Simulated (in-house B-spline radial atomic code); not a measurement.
Whole-atom quantities along the 16-electron series, configuration [Ne] 3s2 3p4. Computed with an all-electron radial atomic-structure program (B-spline basis): non-relativistic Hartree-Fock, average of the configuration, point nuclei.

This level leaves out relativity, spin-orbit splitting included, which matters for heavy ions.

```tsv
ion	Z	E/Z² (Eh)	Σ<r²> (bohr²)	n(0)/Z³ (bohr⁻³)	Lamb diamagnetic shielding (ppm)	repulsion over attraction
Pm45+	61	-2.0949	0.48898	0.71208	4782.43	0.051401
Sm46+	62	-2.0986	0.47115	0.7125	4865.27	0.050608
Eu47+	63	-2.1021	0.45429	0.7129	4948.11	0.04984
Gd48+	64	-2.1056	0.43832	0.7133	5030.95	0.049094
Tb49+	65	-2.1089	0.42317	0.71368	5113.79	0.048371
Dy50+	66	-2.1122	0.4088	0.71406	5196.63	0.047668
Ho51+	67	-2.1153	0.39516	0.71442	5279.47	0.046985
Er52+	68	-2.1184	0.38218	0.71477	5362.31	0.046321
Tm53+	69	-2.1214	0.36984	0.71512	5445.15	0.045676
Yb54+	70	-2.1243	0.35808	0.71545	5527.99	0.045048
Lu55+	71	-2.1271	0.34688	0.71578	5610.82	0.044438
Hf56+	72	-2.1298	0.3362	0.71609	5693.66	0.043843
Ta57+	73	-2.1325	0.326	0.7164	5776.5	0.043264
W58+	74	-2.1351	0.31626	0.7167	5859.34	0.042701
Re59+	75	-2.1377	0.30695	0.71699	5942.18	0.042151
Os60+	76	-2.1402	0.29805	0.71728	6025.01	0.041616
Ir61+	77	-2.1426	0.28953	0.71756	6107.85	0.041094
Pt62+	78	-2.1449	0.28137	0.71783	6190.69	0.040585
Au63+	79	-2.1472	0.27355	0.71809	6273.53	0.040088
Hg64+	80	-2.1495	0.26606	0.71835	6356.36	0.039603
Tl65+	81	-2.1517	0.25886	0.7186	6439.2	0.03913
Pb66+	82	-2.1538	0.25196	0.71885	6522.04	0.038668
Bi67+	83	-2.1559	0.24533	0.71909	6604.88	0.038216
Po68+	84	-2.1579	0.23896	0.71933	6687.71	0.037775
At69+	85	-2.1599	0.23283	0.71956	6770.55	0.037344
```

(1) With what power of Z does the column «Σ<r²> (bohr²)» change over this range?

Results:

(1) A fit of the logarithm of its size against log Z from Z = 61 to 85 has slope -2.24. Unscreened non-relativistic hydrogenic orbitals would give -2.

Time and hardware: 25 timed runs behind this needed 0.03 to 0.04 s of wall time each (median 0.04 s), on one thread (processor not recorded).
